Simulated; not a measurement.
AlH2(NCS) (CH2AlNS). Total charge 0; singlet. Geometry r2SCAN-D4/def2-TZVP.

```xyz
6

Al    0.8774   -0.8177    0.5298
H     0.9320   -0.8838    2.1007
H     1.7856   -1.6402   -0.4568
N    -0.3227    0.2790   -0.1950
C    -1.1155    1.0353   -0.6746
S    -2.1568    2.0273   -1.3041
```

Question: Estimate the orbital energies around the gap (eV) with HF/STO-3G, LDA (SPW92)/def2-TZVP, PBE-D4/def2-SVP, PBE-D4/def2-TZVP, PBE0-D4/def2-SVP.

Answer: 
```json
{"orbital": "HOMO−5", "HF/STO-3G": "-12.52", "LDA (SPW92)/def2-TZVP": "-10.22", "PBE-D4/def2-SVP": "-9.95", "PBE-D4/def2-TZVP": "-10.01", "PBE0-D4/def2-SVP": "-11.57"}
{"orbital": "HOMO−4", "HF/STO-3G": "-12.39", "LDA (SPW92)/def2-TZVP": "-10.19", "PBE-D4/def2-SVP": "-9.92", "PBE-D4/def2-TZVP": "-9.98", "PBE0-D4/def2-SVP": "-11.57"}
{"orbital": "HOMO−3", "HF/STO-3G": "-11.64", "LDA (SPW92)/def2-TZVP": "-9.46", "PBE-D4/def2-SVP": "-9.32", "PBE-D4/def2-TZVP": "-9.40", "PBE0-D4/def2-SVP": "-10.82"}
{"orbital": "HOMO−2", "HF/STO-3G": "-10.16", "LDA (SPW92)/def2-TZVP": "-7.83", "PBE-D4/def2-SVP": "-7.73", "PBE-D4/def2-TZVP": "-7.80", "PBE0-D4/def2-SVP": "-9.08"}
{"orbital": "HOMO−1", "HF/STO-3G": "-5.58", "LDA (SPW92)/def2-TZVP": "-6.68", "PBE-D4/def2-SVP": "-6.40", "PBE-D4/def2-TZVP": "-6.50", "PBE0-D4/def2-SVP": "-7.51"}
{"orbital": "HOMO", "HF/STO-3G": "-5.48", "LDA (SPW92)/def2-TZVP": "-6.44", "PBE-D4/def2-SVP": "-6.17", "PBE-D4/def2-TZVP": "-6.28", "PBE0-D4/def2-SVP": "-7.32"}
{"orbital": "LUMO", "HF/STO-3G": "7.07", "LDA (SPW92)/def2-TZVP": "-3.01", "PBE-D4/def2-SVP": "-2.70", "PBE-D4/def2-TZVP": "-2.77", "PBE0-D4/def2-SVP": "-1.98"}
{"orbital": "LUMO+1", "HF/STO-3G": "9.51", "LDA (SPW92)/def2-TZVP": "-1.46", "PBE-D4/def2-SVP": "-0.99", "PBE-D4/def2-TZVP": "-1.24", "PBE0-D4/def2-SVP": "-0.09"}
{"orbital": "LUMO+2", "HF/STO-3G": "10.83", "LDA (SPW92)/def2-TZVP": "-0.84", "PBE-D4/def2-SVP": "-0.27", "PBE-D4/def2-TZVP": "-0.64", "PBE0-D4/def2-SVP": "0.71"}
{"orbital": "LUMO+3", "HF/STO-3G": "11.12", "LDA (SPW92)/def2-TZVP": "-0.63", "PBE-D4/def2-SVP": "-0.07", "PBE-D4/def2-TZVP": "-0.46", "PBE0-D4/def2-SVP": "0.74"}
{"orbital": "LUMO+4", "HF/STO-3G": "15.17", "LDA (SPW92)/def2-TZVP": "-0.08", "PBE-D4/def2-SVP": "0.43", "PBE-D4/def2-TZVP": "0.08", "PBE0-D4/def2-SVP": "1.17"}
{"orbital": "LUMO+5", "HF/STO-3G": "17.91", "LDA (SPW92)/def2-TZVP": "1.22", "PBE-D4/def2-SVP": "2.03", "PBE-D4/def2-TZVP": "1.42", "PBE0-D4/def2-SVP": "2.81"}
```

Timing: 5 timed runs behind this (inputs of 6 atoms) needed 0.1 to 1 s of wall time each (median 0.55 s), on 4 threads of Arm Neoverse V1. For example: PBE-D4/def2-SVP single point, 0.5 s; PBE0-D4/def2-SVP single point, 0.65 s; PBE-D4/def2-TZVP single point, 1 s. Launch command: `dft run in.yaml --threads 4 --pin off --events-out ev --progress --plain --max-ram 3916MiB`. Each time covers all that its run computed. The hosts were shared with other jobs. The program was a development build.
